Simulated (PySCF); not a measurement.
Job file and geometry (Å, from GFN2-xTB) of an NMR shielding run on SMILES [F][Ge]1([PH2])[O]CC[O]1, C2H6FGeO2P, GIAO PBE0/pcSseg-1 NMR shielding, non-relativistic, gas phase in PySCF; density fitting, a coarse starting grid and PySCF grid level 2 are the driver's defaults:

```
$ OMP_NUM_THREADS=1 python probes_run.py task.json out

{"job": {"kind": "nmr", "xc": "PBE0", "basis": "pcSseg-1"}, "charge": 0, "multiplicity": 1}
F      1.147649    -1.454710     1.279867
Ge     0.888157    -0.352759    -0.140462
P      2.912951     0.014133    -1.230250
O     -0.542094    -0.982943    -1.017502
C     -1.711635    -0.387433    -0.502540
C     -1.371042     1.017299     0.031678
O     -0.051594     1.025899     0.525482
H      3.396855     0.643562    -0.081680
H      3.374363    -1.235051    -0.813482
H     -2.442898    -0.329783    -1.311586
H     -2.107281    -1.004499     0.310301
H     -2.045786     1.291425     0.845188
H     -1.452032     1.755345    -0.773991
```

Question: Write the output of this run.

Answer: 
```
coarse grid: 54680 points
cycle   1  E = -2747.2845244246  dE =  1.615e-01  |g| = 1.390e+00  |ddm| = 3.418e+00
cycle   2  E = -2746.8108499848  dE =  4.737e-01  |g| = 2.168e+00  |ddm| = 2.244e+00
cycle   3  E = -2747.5298820204  dE = -7.190e-01  |g| = 1.952e-01  |ddm| = 1.574e+00
cycle   4  E = -2747.5352799642  dE = -5.398e-03  |g| = 8.695e-02  |ddm| = 1.721e-01
cycle   5  E = -2747.5361255807  dE = -8.456e-04  |g| = 2.441e-02  |ddm| = 6.869e-02
cycle   6  E = -2747.5362229204  dE = -9.734e-05  |g| = 7.510e-03  |ddm| = 2.026e-02
cycle   7  E = -2747.5362311733  dE = -8.253e-06  |g| = 1.353e-03  |ddm| = 5.961e-03
final grid: 113632 points
cycle   8  E = -2747.5361605442  dE =  2.257e-07  |g| = 1.919e-03  |ddm| = 3.837e-03
cycle   9  E = -2747.5361595054  dE =  1.039e-06  |g| = 3.101e-03  |ddm| = 4.494e-03
cycle  10  E = -2747.5361613116  dE = -1.806e-06  |g| = 3.431e-04  |ddm| = 2.445e-03
cycle  11  E = -2747.5361613389  dE = -2.732e-08  |g| = 5.271e-05  |ddm| = 3.765e-04
cycle  12  E = -2747.5361613393  dE = -3.738e-10  |g| = 6.769e-06  |ddm| = 3.728e-05
converged SCF energy = -2747.5361613393

GIAO shielding tensors (ppm)
atom      isotropic    diamagn.    paramagn.     s11        s22        s33       span
  0 F      250.330     479.005    -228.675    162.349    196.986    391.654    229.305
  1 Ge    1234.649    2759.134   -1524.485   1120.491   1192.340   1391.115    270.624
  2 P      586.244     965.357    -379.113    548.603    576.421    633.708     85.105
  3 O      250.184     402.851    -152.667    149.052    268.444    333.055    184.003
  4 C      118.267     245.137    -126.870     88.504    106.282    160.016     71.513
  5 C      117.985     243.902    -125.917     88.699    105.848    159.408     70.709
  6 O      254.352     403.205    -148.853    155.156    273.718    334.182    179.026
  7 H       29.456      28.367       1.089     23.838     27.193     37.336     13.498
  8 H       29.512      27.816       1.696     23.485     27.076     37.974     14.489
  9 H       27.459      28.559      -1.100     23.102     25.357     33.917     10.814
 10 H       27.488      29.989      -2.501     22.145     25.001     35.318     13.173
 11 H       27.407      28.933      -1.526     23.027     25.306     33.887     10.860
 12 H       27.726      29.491      -1.766     22.101     25.362     35.714     13.613
```

Relativistic effects, spin–orbit coupling among them, are left out; they matter for Ge and for the light atoms bonded to it.

Size and cost of the density-fitted run: 180 basis functions, 47 s wall time on 1 thread of an Intel Xeon Platinum 8259CL, shared host; peak memory 0.82 GiB.
